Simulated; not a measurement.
Values are calculated unless marked as measured or tabulated.
Species: Yb2+. Configuration: [Xe] 4f14. Level of theory: scalar-relativistic Kohn-Sham, exchange-only LDA, spin-polarised, spherical densities, finite nucleus; Fermi nuclear charge, rms radius 5.3108 fm (a radial shooting solver on a logarithmic mesh with Libxc functionals).

Normalised radial functions P(r) = r R(r), r in bohr:

r	5s	5p	4f
0.0008333	0.0457	0.0009	0.0000
0.0009701	0.0516	0.0012	0.0000
0.001129	0.0580	0.0016	0.0000
0.001315	0.0652	0.0020	0.0000
0.001531	0.0730	0.0026	0.0000
0.001782	0.0815	0.0033	0.0000
0.002074	0.0907	0.0043	0.0000
0.002415	0.1006	0.0056	0.0000
0.002811	0.1109	0.0072	0.0000
0.003273	0.1216	0.0093	0.0000
0.00381	0.1323	0.0120	0.0000
0.004436	0.1428	0.0154	0.0000
0.005164	0.1526	0.0197	0.0000
0.006011	0.1610	0.0252	0.0000
0.006998	0.1671	0.0321	0.0000
0.008147	0.1702	0.0406	0.0000
0.009485	0.1688	0.0512	0.0000
0.01104	0.1618	0.0640	0.0001
0.01285	0.1478	0.0794	0.0001
0.01496	0.1254	0.0973	0.0002
0.01742	0.0935	0.1178	0.0004
0.02028	0.0516	0.1404	0.0007
0.02361	0.0002	0.1640	0.0012
0.02749	-0.0590	0.1871	0.0021
0.032	-0.1221	0.2071	0.0036
0.03725	-0.1832	0.2205	0.0060
0.04337	-0.2339	0.2230	0.0099
0.05048	-0.2641	0.2096	0.0161
0.05877	-0.2630	0.1759	0.0260
0.06842	-0.2217	0.1187	0.0412
0.07965	-0.1365	0.0383	0.0641
0.09347	-0.0050	-0.0656	0.0997
0.1088	0.1417	-0.1699	0.1479
0.1267	0.2795	-0.2603	0.2138
0.1475	0.3705	-0.3134	0.3001
0.1717	0.3779	-0.3067	0.4081
0.1999	0.2797	-0.2265	0.5360
0.2327	0.0820	-0.0759	0.6782
0.2709	-0.1733	0.1193	0.8240
0.3153	-0.4134	0.3124	0.9588
0.3671	-0.5552	0.4464	1.0663
0.4274	-0.5351	0.4717	1.1320
0.4975	-0.3363	0.3650	1.1475
0.5792	0.0013	0.1389	1.1130
0.6743	0.3953	-0.1614	1.0359
0.785	0.7502	-0.4733	0.9281
0.9139	0.9885	-0.7346	0.8025
1.064	1.0724	-0.9008	0.6715
1.239	1.0094	-0.9532	0.5450
1.442	0.8416	-0.9003	0.4299
1.679	0.6262	-0.7698	0.3299
1.954	0.4157	-0.5985	0.2461
2.275	0.2445	-0.4223	0.1779
2.648	0.1260	-0.2683	0.1237
3.083	0.0560	-0.1518	0.0820
3.589	0.0210	-0.0754	0.0513
4.178	0.0065	-0.0322	0.0299
4.864	0.0016	-0.0116	0.0159
5.663	0.0003	-0.0034	0.0076
6.592	0.0000	-0.0008	0.0032
7.675	0.0000	-0.0001	0.0012
8.934	0.0000	0.0000	0.0004
10.4	0.0000	0.0000	0.0001

5s: eigenvalue -68.400 eV, 4 radial nodes at r = 0.0236, 0.0940, 0.245, 0.579 bohr, <r> = 1.21 bohr, 90 % of the charge inside 1.75 bohr. 5p: eigenvalue -40.886 eV, 3 radial nodes at r = 0.0847, 0.247, 0.623 bohr, <r> = 1.44 bohr, 90 % of the charge inside 2.14 bohr. 4f: eigenvalue -16.335 eV, 0 radial nodes, <r> = 0.783 bohr, 90 % of the charge inside 1.38 bohr.

Timing: the run behind this took 10 s of wall time on one thread (processor not recorded).
